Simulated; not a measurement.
Input (wB97X/def2-TZVPD):

Input:
```yaml
crystal:
  periodic: [false, false, false]
  atoms:
    - {symbol: In, position_ang: [-0.00000000, -0.00000000, -0.32512791]}
    - {symbol: F, position_ang: [0.00000000, 0.00000000, 1.77014083]}
basis:
  gaussian:
    orbitals: def2-TZVPD
hamiltonian:
  xc: {name: wB97X}
total_charge: -1
magnetization: {spin_polarized: true, initial_magnetization: 1}
```

Output:

```
WARN dft: RAYON_NUM_THREADS=1 ignored (pool sized by the plan → 1); use --threads N
Functional definition: wB97X
integrals: 0.04 GiB planned
675 factors; their error is unknown
integrals: 0.07 GiB planned
184 factors; integrals over basis functions are off by at most 1.7e-4 eV
mean field: 0.43 GiB planned
mean field evaluation 1: about -7887.5088 eV, gradient 4.4e1 eV
mean field evaluation 2: about -7885.0852 eV, gradient 6.1e1 eV
mean field evaluation 4: about -7894.0269 eV, gradient 1.1e0 eV
mean field evaluation 8: about -7894.0418 eV, gradient 4.6e-2 eV
mean field evaluation 16: about -7894.0761 eV, gradient 2.4e-4 eV
mean field -7894.07613208 eV, -290.1019470570 hartree, gradient 1.5e-5 eV, S^2 0.752387; 2 other end points of the search recorded, 0 dependent functions left out
reference -7894.07611794 eV, -290.1019465374 hartree; 16, 15 occupied and 80, 81 virtual orbitals, 675 factors
Total energy: -7894.07611794 eV, -290.1019465374 hartree
```
